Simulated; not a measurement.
Reactions of `CB(O)CO`.

Gas-phase electronic energies from the program, PBE0-D4/def2-TZVP geometries. CCSD(T)/CBS is the MP2 limit (def2-TZVPP, def2-QZVPP) plus CCSD(T) − MP2 in def2-TZVPP, frozen cores. This one scheme is used for every species. DFT in def2-TZVPP. Elements past krypton have def2 core potentials. For Ga, Sn outer-core shells are correlated without core-valence functions, which leaves a few kJ/mol of doubt a bond. Scalar relativity is left out up to krypton. One conformer a species, not always the lowest. Close contacts that the SMILES don't draw, and that count in the energies: O···Ga 2.33 Å in `C[B]([GaH2])CO`.

| reaction | CCSD(T)/CBS(def2) (kcal/mol) |
| --- | --- |
| `CB(O)CO` + `C#CNCN` → `C#CN(C)CN` + `OBCO` | 13.2 |
| `CB(O)CO` + `[OH][SnH3]` → `OC[O][SnH3]` + `CBO` | ? |
| `CB(O)CO` + NH₃ → `CB(O)CN` + H₂O | ? |
| `CB(O)CO` + CH₃NH₂ → `CNB(C)O` + CH₃OH | -27.3 |
| `CB(O)CO` + H₂ → `CBCO` + H₂O | 27.6 |
| `CB(O)CO` + H₂ → `CB(C)O` + H₂O | -31.5 |
| `CB(O)CO` + H₂ → `OBCO` + CH₄ | -6.8 |
| `CB(O)CO` + H₂ → `CBO` + CH₃OH | -5.9 |
| `CB(O)CO` + `[GaH3]` → `C[B]([GaH2])CO` + H₂O | ? |

Q: Fill in the missing values. (Estimate.)

A: the program gave: `CB(O)CO` + `[OH][SnH3]` → `OC[O][SnH3]` + `CBO`: +10.6 kcal/mol; `CB(O)CO` + NH₃ → `CB(O)CN` + H₂O: -4.4 kcal/mol; `CB(O)CO` + `[GaH3]` → `C[B]([GaH2])CO` + H₂O: +29.2 kcal/mol.

Largest T1 diagnostic: 0.014, for `[OH][SnH3]`.

Wall times of runs on species here: PBE0-D4/def2-TZVP vibrational analysis (13 runs), 0.15 s to 3.3 min each. They ran on 2 to 4 threads of various AMD EPYC and Arm Neoverse processors (where recorded), plus one NVIDIA H100 GPU for one of the runs. Some shared hosts and GPUs; development build.
